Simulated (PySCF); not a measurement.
Heavy-atom effects in Hg(OH)2, H2HgO2

Bonds: Hg1-O2 1.962 Å, Hg1-O4 1.962 Å. O2 carries H3; O4 carries H5.

Method: GIAO shieldings at PBE0/pcJ-1 (dyall-v2z on Hg), isolated molecule, Gaussian nuclear model, PBE0-D3(BJ)/def2-SVP geometry; PySCF 2.14.0.

Equivalent atoms are averaged.

Isotropic shieldings, Schrödinger Hamiltonian:
```csv
atoms,σ (ppm)
Hg1,7403
O2/O4,381.5
H3/H5,31.46
```

Problem. Give the shieldings of the two-component calculation and the changes.

Solution. 
```tsv
atoms	place against the nearest atom past Zn	scalar change	spin change	σ, full (ppm)
Hg1	itself	+169	+5209	12781
O2/O4	bonded	-60.4	-9.4	311.7
H3/H5	2 bonds away	-1.40	+0.26	30.33
```

Scalar change: spin-free X2C less non-relativistic. Spin change: spin–orbit X2C less spin-free X2C; at a heavy nucleus it also holds the spin-dependent field terms, which shield all compounds of the element alike (a few ppm at F already). At H3/H5 (2 bonds away): shielded by 0.26 ppm, so its chemical shift falls against a spin-free estimate.

Problem. How much does spin–orbit coupling lower the total energy, and what happens to the HOMO–LUMO gap?

Solution. With screened-nuclear spin–orbit coupling the energy falls by 564.5 eV, nearly all of it in the cores of the heavy atoms; the gap goes from 7.16 to 7.15 eV.

Cost: 3 timed runs behind this (PBE0/pcJ-1 Hg:dyall-v2z NMR shielding; inputs of 5 atoms) took 24 to 86 s of wall time each, on one thread of AMD EPYC 9R45. The hosts were shared with other jobs, which can slow a run.
